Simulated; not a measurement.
Cu(PH3)(SMe) (CH₆CuPS), 10 atoms. Hardware: 4 threads of Arm Neoverse V2 on a shared host.

The 6-31G sets use Cartesian d functions.

Question: How many basis functions does each of these runs have, and roughly what does it cost? PBE with 35 % exact exchange/def2-TZVP, charge 0 singlet, energy, from earlier orbitals; r2SCAN-D4/def2-TZVP, charge 0 triplet at the geometry of the charge 0 singlet, energy, from earlier orbitals; PBE0-D4/def2-TZVPD, charge -1 doublet at the geometry of the charge 0 singlet, energy, from earlier orbitals; r2SCANh-D4/def2-TZVP, charge 0 singlet, energy, from earlier orbitals; B3LYP-D4/6-31G, charge 0 singlet, energy; CAM-B3LYP-D4/def2-TZVP, charge 0 singlet, energy, from earlier orbitals; PBE-D4/def2-SVP, charge 0 singlet, energy, from earlier orbitals; PBE0-D4/def2-SVP, charge -1 doublet at the geometry of the charge 0 singlet, energy with a search over starts; PBE0-D4/def2-TZVPD, charge 0 singlet, energy, from earlier orbitals; r2SCAN-D4/def2-TZVP, charge 0 singlet, energy, from earlier orbitals; revPBE-D4/def2-TZVP, charge 0 singlet, energy, from earlier orbitals; LC-ωPBE/def2-TZVP, charge 0 singlet, energy, from earlier orbitals.

Answer: Other jobs shared the machine, so times can vary by a factor of up to 3. A dash marks memory too small to be measured apart from the calling script's.

| run | functions | fitting or Cholesky vectors | wall time | peak host memory (GiB) |
| --- | --- | --- | --- | --- |
| PBE-D4/def2-SVP, charge 0 singlet, energy, from earlier orbitals | 111 | 1302 | 0.9 s | – |
| B3LYP-D4/6-31G, charge 0 singlet, energy | 76 | 883 | 1 s | – |
| revPBE-D4/def2-TZVP, charge 0 singlet, energy, from earlier orbitals | 186 | 1428 | 1.7 s | – |
| LC-ωPBE/def2-TZVP, charge 0 singlet, energy, from earlier orbitals | 186 | 1428 | 2.1 s | – |
| PBE with 35 % exact exchange/def2-TZVP, charge 0 singlet, energy, from earlier orbitals | 186 | 1608 | 2.4 s | 0.58 |
| CAM-B3LYP-D4/def2-TZVP, charge 0 singlet, energy, from earlier orbitals | 186 | 1539 | 2.7 s | 0.62 |
| PBE0-D4/def2-TZVPD, charge 0 singlet, energy, from earlier orbitals | 228 | 1635 | 3.4 s | 0.73 |
| r2SCAN-D4/def2-TZVP, charge 0 singlet, energy, from earlier orbitals | 186 | 1428 | 3.5 s | – |
| r2SCANh-D4/def2-TZVP, charge 0 singlet, energy, from earlier orbitals | 186 | 1448 | 4.3 s | 0.58 |
| PBE0-D4/def2-SVP, charge -1 doublet at the geometry of the charge 0 singlet, energy with a search over starts | 111 | 1181 | 12 s | – |
| r2SCAN-D4/def2-TZVP, charge 0 triplet at the geometry of the charge 0 singlet, energy, from earlier orbitals | 186 | 1428 | 18 s | 0.59 |
| PBE0-D4/def2-TZVPD, charge -1 doublet at the geometry of the charge 0 singlet, energy, from earlier orbitals | 228 | 1635 | 20 s | 1.4 |
